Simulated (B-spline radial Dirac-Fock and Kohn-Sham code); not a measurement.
Level of theory: Dirac-Fock (average of configuration) total-energy differences with a finite nucleus, the Breit interaction including its frequency dependence, and self-energy and vacuum-polarisation corrections; a radial atomic solver. Free neutral atoms.

Question: Order these X-ray lines by photon energy, lowest first.
A. Ho Kβ2''
B. W Kα1
C. Cm Kα2
D. Hg Kβ3
E. Pu Kβ2''
F. Fr Kα1

Answer: A (55260.4 eV), B (59314.9 eV), D (79813.2 eV), F (86098.9 eV), C (104577.4 eV), E (120389.2 eV).

Values without a named source are computed, but for edge energies of neutral atoms, which are taken from tables.
